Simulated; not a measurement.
A set of 12 reactions (ligand exchange), with CCSD(T)/CBS values in kJ/mol:

```csv
reaction,ΔE
`N[SiH2]C[SiH2]Cl` + `N[SiH](F)S` → `N[SiH2]S[SiH](N)F` + `C[SiH2]Cl`,-69.0
`C[O][Al]([CH3])[F]` + H₂S → `C[O][Al]([F])[SH]` + CH₄,-108.8
`B[N](C)[GeH3]` + `CC(=O)O` → `CC(=O)[O][GeH3]` + `BNC`,-33.4
`[OH][Zr]([OH])([F])[SH]` + H₂S → `[OH][Zr]([OH])([SH])[SH]` + H–F,73.5
`C[O][Al]([CH3])[F]` + HI → `[CH3][Al]([F])[I]` + CH₃OH,-19.6
`[SiH3][GeH2][SH]` + `N[SiH2]S` → `N[SiH2]S[SiH3]` + `[SH][GeH3]`,-45.1
`[NH2][GaH][OH]` + H₂Se → `[NH2][GaH][SeH]` + H₂O,-51.0
`BBr` + `CNBN` → `BNBNC` + HBr,-32.6
`C[SiH2]C(=O)O` + NH₃ → `C[SiH2]N` + `O=CO`,-52.8
`FBB(F)F` + H₂Se → `FB[SeH]` + `FBF`,-111.0
`[SiH3][GeH2][SH]` + H–F → `[F][GeH2][SiH3]` + H₂S,-0.2
`[SiH3][SiH2][O][SnH3]` + H₂S → `[SH][SnH3]` + `O[SiH2][SiH3]`,-19.4
```

Calculated with an electronic-structure code (gas phase, PBE0-D4/def2-TZVP geometries, no zero-point term in ΔE). CCSD(T)/CBS is the MP2 limit (def2-TZVPP, def2-QZVPP) plus CCSD(T) − MP2 in def2-TZVPP, frozen cores. This one scheme is used for every species. DFT in def2-TZVPP. Elements past krypton have def2 core potentials. For Br, Ga, Ge, I, Se, Sn, Zr outer-core shells are correlated without core-valence functions, which leaves a few kJ/mol of doubt a bond. Scalar relativity is left out up to krypton. One conformer a species, not always the lowest.

Q: Give the mean, mean absolute and largest difference (level minus CCSD(T)/CBS, kJ/mol) for: r2SCAN-D4, PBE0-D4, ωB97X-V, ωB97M-V, B2PLYP, r2SCAN, HF/def2-TZVPP, SCS-MP2/def2-TZVPP, CCSD/def2-TZVPP, CCSD(T)/def2-TZVPP, HF/def2-QZVPP, MP2/def2-QZVPP, HF/CBS(def2), CCSD/CBS(def2). (Best estimate.)

A: Computed: 
```
             level  mean  mean absolute  largest
         r2SCAN-D4  -1.2            4.3     10.3
           PBE0-D4  -1.3            3.1    -11.4
           ωB97X-V   1.7            5.0     17.8
           ωB97M-V   0.5            4.5     12.9
            B2PLYP   0.6            4.6    -13.1
            r2SCAN  -1.1            4.6     11.7
     HF/def2-TZVPP  -1.2            9.6    -25.1
SCS-MP2/def2-TZVPP  -0.1            3.9      7.8
   CCSD/def2-TZVPP   1.6            3.9      8.6
CCSD(T)/def2-TZVPP   1.1            2.4      7.8
     HF/def2-QZVPP  -1.0           10.6    -27.7
    MP2/def2-QZVPP  -2.4            3.8     -9.0
      HF/CBS(def2)  -0.9           10.7    -28.1
    CCSD/CBS(def2)   0.5            1.7      5.0
```

The largest T1 diagnostic in the set is 0.017, for `[OH][Zr]([OH])([SH])[SH]` (customary mark 0.02).

CCSD(T)/CBS is a level of theory with its own doubt, and the functionals carry their triple-zeta basis error, so these figures describe this set and don't rank the functionals.

Wall-clock times of runs on species here (2 to 13 atoms): PBE0-D4/def2-TZVPP single point (41 runs), 0.15 to 6 s each on 2 to 4 threads, plus one NVIDIA H100 GPU for one of the runs; wB97X-V/def2-TZVPP single point (41 runs), 0.4 to 13 s each on 2 to 4 threads, plus one NVIDIA H100 GPU for one of the runs; CCSD(T)/def2-TZVPP single point (41 runs), 0.25 s to 5.6 min each on 2 to 4 threads, plus one NVIDIA H100 GPU for 6 of the runs; PBE0-D4/def2-TZVP vibrational analysis (35 runs), 0.8 s to 3.2 min each on 2 to 4 threads, plus one NVIDIA H100 GPU for one of the runs. They ran on various AMD EPYC, Arm Neoverse and Intel Xeon processors (where recorded). Some hosts and some GPUs were shared with other jobs. The program was a development build.
